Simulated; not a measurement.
Results of a calculation; reference values are marked as such.
Bk XVIII, 80 electrons, occupied as [Hg] (the NIST ground configuration). Code: a radial shooting solver on a logarithmic mesh with Libxc functionals. Model: scalar-relativistic Kohn-Sham, LB94 model potential, spin-polarised, spherical densities, finite nucleus; Fermi nuclear charge, rms radius 5.82 fm (estimated from 0.836 A^(1/3) + 0.57 fm).

Unscreened Slater integrals over Kohn-Sham orbitals (eV). They are taken over the spin-up orbitals.

F0(6s,6s): 22.075
F0(6s,5d): 25.304
G2(6s,5d): 4.5123
F0(6s,5p): 25.969
G1(6s,5p): 2.7549
F0(6s,5s): 26.544
G0(6s,5s): 1.7098
F0(5d,5d): 32.846
F2(5d,5d): 17.497
F4(5d,5d): 12.033
F0(5d,5p): 34.635
F2(5d,5p): 18.276
G1(5d,5p): 22.939
G3(5d,5p): 14.559
F0(5d,5s): 36.133
G2(5d,5s): 16.208
F0(5p,5p): 36.867
F2(5p,5p): 19.872
F0(5p,5s): 38.805
G1(5p,5s): 25.504
F0(5s,5s): 41.249

Cost: the calculation behind this took 0.35 s (wall time) on one thread (processor not recorded).
